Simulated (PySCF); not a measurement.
CH₃GeNO, singlet, geometry from GFN2-xTB.

Input for PySCF:
```python
from pyscf import gto, scf, dft, tdscf

mol = gto.Mole()
mol.atom = '''
    Ge   -1.106318   -0.058909   -0.012907
    N     0.672749    0.035822    0.007849
    C     1.858375    0.098955    0.021681
    O     3.012279    0.160398    0.035143
    H    -1.508030   -0.572885    1.329525
    H    -1.590751    1.330066   -0.265377
    H    -1.456754   -0.999753   -1.117296
'''
mol.basis = 'def2-svp'
mol.charge = 0
mol.spin = 0
mol.verbose = 4
mol.build()

mf = dft.RKS(mol)
mf.xc = 'blyp'
mf.kernel()
td = mf.TDA()
td.nstates = 5
td.kernel()
td.analyze()
```

What HOMO energy does BLYP/def2-SVP, TDA (PySCF) give?

-6.60 eV

Predict the nuclear repulsion energy from BLYP/def2-SVP, TDA.

231.1145 Eh

Predict the dipole moment from BLYP/def2-SVP, TDA.

2.79 D

Give the number of basis functions at the level BLYP/def2-SVP, TDA.

89
